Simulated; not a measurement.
System: SiClF, charge 0, singlet. As in other dihalosilylenes, the singlet is the ground state. SiClF (SMILES F[Si]Cl).
B3LYP-D3(BJ)/def2-TZVP minimum from the program:
```
Si
F 1 1.6101
Cl 1 2.0966 2 100.82
```
Charge 0, spin multiplicity 1.

Total energies in cc-pV(T+d)Z, 18 correlated electrons, 11 frozen orbitals. Radicals and triplets start from unrestricted determinants; spin-orbit coupling is neglected. Correlated methods leave the cores frozen. No relativity. The restricted determinant of ClFSi (F[Si]Cl, singlet) is unstable towards broken spin symmetry in at least one set run.

```json
[
 {"method": "HF", "program": "unnamed code", "energy (Eh)": "-848.02936", "minus CCSDT(Q) (mEh)": "583.43"},
 {"method": "MP2", "program": "unnamed code", "energy (Eh)": "-848.56546", "minus CCSDT(Q) (mEh)": "47.32"},
 {"method": "CCSD", "program": "unnamed code", "energy (Eh)": "-848.58937", "minus CCSDT(Q) (mEh)": "23.41"},
 {"method": "CCSD(T)", "program": "unnamed code", "energy (Eh)": "-848.61090", "minus CCSDT(Q) (mEh)": "1.89"},
 {"method": "CCSDT(Q)", "program": "unnamed code", "energy (Eh)": "-848.61278", "minus CCSDT(Q) (mEh)": "0.00"}
]
```
